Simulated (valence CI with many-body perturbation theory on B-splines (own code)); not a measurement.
**E1 line list for Ds⁷⁹⁺**

Method: configuration interaction combined with many-body perturbation theory (CI+MBPT): three valence electrons over a frozen Dirac-Fock core [Ar] 3d10, radial functions for each j: 11 s, 11 p, 9 d, 7 f, 5 g, 2 h, 1 i, with the one-electron correlation potential Σ1 (screened to all orders), the two-electron term Σ2, the three-electron term Σ3, Breit, model QED; selected single and double excitations, second order for the rest (own B-spline code, finite nucleus).

No measured spectrum was set against this ion. As an estimate, large intervals hold to a few tenths of a per cent, small ones and those within an open d or f shell to about a per cent.

Lines 151 to 200 of 280 in falling wavelength, among levels below 21052 × 10³ cm⁻¹, chosen from the strongest by gf and those to the six lowest levels. Wavelengths and rates use the calculated energies. Electric multipoles are in the length gauge, E1 and E2 with the static RPA response of the core. Weak lines are less certain than strong ones. Lines between different terms over intervals too small for the method are left out, as are lines whose strength nearly cancels. The highest levels of a list are the least certain.

Levels are named by their leading jj configuration (3d3/2^4 stands for four electrons in 3d with j = 3/2), which in mixed levels can hold well under half, so a name can repeat and another be missing. Letters in brackets count levels of one name in rising energy.

```
λ vac (nm)                          Upper                       Lower   A (s⁻¹)  log gf  Branch %
     1.159  (4p1/2 4p3/2 4d3/2) J=3/2 [a]      (4s 4p1/2 4d3/2) J=5/2  4.31e+12   -0.46      20.5
     1.158  (4p1/2 4p3/2 4d5/2) J=7/2 [a]  (4s 4p1/2 4d5/2) J=5/2 [a]  1.70e+13    0.44      86.5
     1.158     (4s 4p3/2 4d5/2) J=7/2 [b]          (4s^2 4d5/2) J=5/2  2.50e+13    0.60      93.6
     1.158  (4p1/2 4p3/2 4d5/2) J=5/2 [a]      (4s 4p1/2 4d5/2) J=7/2  3.66e+12   -0.35      20.8
     1.157  (4p1/2 4p3/2 4d3/2) J=3/2 [b]  (4s 4p1/2 4d3/2) J=3/2 [b]  4.72e+12   -0.42       9.5
     1.155  (4p1/2 4p3/2 4d3/2) J=5/2 [b]  (4s 4p1/2 4d3/2) J=3/2 [b]  1.97e+13    0.37      42.7
     1.155  (4p1/2 4p3/2 4d5/2) J=5/2 [b]      (4s 4p1/2 4d5/2) J=3/2  6.72e+12   -0.09      32.1
     1.154     (4s 4p3/2 4d3/2) J=3/2 [b]          (4s^2 4d3/2) J=3/2  1.92e+13    0.18      35.8
     1.153          (4p1/2 4p3/2^2) J=1/2      (4s 4p1/2 4p3/2) J=1/2  7.13e+12   -0.55      22.8
     1.151  (4p1/2 4p3/2 4d5/2) J=7/2 [b]  (4s 4p1/2 4d5/2) J=5/2 [b]  5.40e+12   -0.07      33.5
     1.151  (4p1/2 4p3/2 4d3/2) J=3/2 [b]      (4s 4p1/2 4d3/2) J=1/2  6.77e+12   -0.27      13.7
     1.151      (4p1/2 4p3/2 4d3/2) J=7/2      (4s 4p1/2 4d3/2) J=5/2  2.03e+13    0.51      98.4
     1.150          (4p1/2 4p3/2^2) J=1/2  (4s 4p1/2 4p3/2) J=3/2 [b]  2.26e+13   -0.05      72.2
     1.149          (4p1/2^2 4p3/2) J=3/2          (4s 4p1/2^2) J=1/2  1.12e+13   -0.05      97.4
     1.148  (4p1/2 4p3/2 4d3/2) J=1/2 [b]      (4s 4p1/2 4d3/2) J=1/2  1.17e+13   -0.34      27.1
     1.148     (4s 4p1/2 4p3/2) J=3/2 [b]          (4s^2 4p1/2) J=1/2  1.66e+13    0.12      99.5
     1.147     (4s 4p3/2 4d3/2) J=5/2 [b]          (4s^2 4d3/2) J=3/2  3.94e+13    0.67      65.2
     1.147  (4p1/2 4p3/2 4d3/2) J=5/2 [a]  (4s 4p1/2 4d3/2) J=3/2 [a]  8.04e+12   -0.02      52.4
     1.147          (4p1/2 4p3/2^2) J=3/2      (4s 4p1/2 4p3/2) J=5/2  2.58e+12   -0.69       6.7
     1.147      (4p1/2 4p3/2 4d5/2) J=1/2      (4s 4p1/2 4d5/2) J=3/2  1.22e+13   -0.32      81.7
     1.146  (4p1/2 4p3/2 4d5/2) J=3/2 [a]  (4s 4p1/2 4d5/2) J=5/2 [a]  5.40e+12   -0.37      29.0
     1.145             (4s 4p3/2^2) J=1/2          (4s^2 4p3/2) J=3/2  2.07e+13   -0.09      99.8
     1.144         (4s 4p1/2 4p3/2) J=1/2          (4s^2 4p1/2) J=1/2  2.87e+13    0.05      99.7
     1.144          (4p1/2 4p3/2^2) J=5/2      (4s 4p1/2 4p3/2) J=5/2  1.19e+13    0.15      45.2
     1.144  (4p1/2 4p3/2 4d5/2) J=3/2 [b]  (4s 4p1/2 4d5/2) J=5/2 [b]  1.40e+13    0.04      73.1
     1.144  (4p1/2 4p3/2 4d5/2) J=5/2 [a]  (4s 4p1/2 4d5/2) J=5/2 [a]  1.45e+12   -0.77       8.2
     1.144     (4s 4p3/2 4d3/2) J=1/2 [b]          (4s^2 4d3/2) J=3/2  3.16e+13    0.09      51.3
     1.142     (4s 4p3/2 4d5/2) J=3/2 [b]          (4s^2 4d5/2) J=5/2  2.54e+13    0.30      91.8
     1.142  (4p1/2 4p3/2 4d3/2) J=3/2 [a]  (4s 4p1/2 4d3/2) J=3/2 [a]  1.37e+13    0.03      65.3
     1.142  (4p1/2 4p3/2 4d5/2) J=5/2 [b]      (4s 4p1/2 4d5/2) J=7/2  6.96e+11   -1.09       3.3
     1.142  (4p1/2 4p3/2 4d3/2) J=1/2 [a]  (4s 4p1/2 4d3/2) J=3/2 [a]  2.06e+13   -0.09      96.8
     1.141  (4p1/2 4p3/2 4d5/2) J=7/2 [b]      (4s 4p1/2 4d5/2) J=7/2  7.11e+12    0.05      44.1
     1.140             (4s 4p3/2^2) J=3/2          (4s^2 4p3/2) J=3/2  4.26e+13    0.52      99.9
     1.137     (4s 4p3/2 4d5/2) J=5/2 [b]          (4s^2 4d5/2) J=5/2  2.38e+13    0.44      85.7
     1.130          (4p1/2 4p3/2^2) J=3/2  (4s 4p1/2 4p3/2) J=3/2 [a]  1.88e+13    0.16      48.9
     1.128  (4p1/2 4p3/2 4d5/2) J=5/2 [b]  (4s 4p1/2 4d5/2) J=5/2 [a]  9.79e+12    0.05      46.7
     1.128          (4p1/2 4p3/2^2) J=5/2  (4s 4p1/2 4p3/2) J=3/2 [a]  8.78e+10   -2.00       0.3
     1.126  (4p1/2 4p3/2 4d3/2) J=5/2 [b]      (4s 4p1/2 4d3/2) J=5/2  1.34e+12   -0.82       2.9
     1.121  (4p1/2 4p3/2 4d5/2) J=3/2 [b]  (4s 4p1/2 4d5/2) J=5/2 [a]  2.07e+12   -0.81      10.8
     1.113          (4p1/2 4p3/2^2) J=1/2  (4s 4p1/2 4p3/2) J=3/2 [a]  1.42e+12   -1.28       4.6
     1.110  (4p1/2 4p3/2 4d3/2) J=5/2 [b]  (4s 4p1/2 4d3/2) J=3/2 [a]  2.28e+12   -0.60       4.9
     1.102     (4s 4p1/2 4d3/2) J=3/2 [a]          (4s 4p1/2^2) J=1/2  1.10e+12   -1.10      91.6
     1.096  (4p1/2 4p3/2 4d3/2) J=3/2 [a]       (4p1/2^2 4p3/2) J=3/2  2.12e+12   -0.82      10.1
     1.096     (4s 4p3/2 4d3/2) J=3/2 [a]  (4s 4p1/2 4p3/2) J=3/2 [b]  8.61e+10   -2.21       0.3
     1.095     (4s 4p3/2 4d3/2) J=1/2 [a]  (4s 4p1/2 4p3/2) J=3/2 [b]  1.32e+12   -1.32       5.4
     1.094     (4s 4p3/2 4d3/2) J=5/2 [a]  (4s 4p1/2 4p3/2) J=3/2 [b]  1.01e+12   -0.96       3.1
     1.091             (4s 4d3/2^2) J=3/2  (4s 4p1/2 4d3/2) J=3/2 [b]  1.38e+12   -1.01       2.6
     1.087             (4s 4d3/2^2) J=3/2      (4s 4p1/2 4d3/2) J=1/2  2.43e+13    0.24      45.0
     1.080             (4s 4d3/2^2) J=5/2  (4s 4p1/2 4d3/2) J=3/2 [b]  3.45e+13    0.56      55.5
     1.077     (4s 4p3/2 4d3/2) J=3/2 [a]      (4s 4p1/2 4p3/2) J=5/2  4.28e+12   -0.53      15.5
```

Run time: the run behind this needed 2 min of wall time on one thread of Arm Neoverse V1. The host was shared with other jobs, which can slow a run.
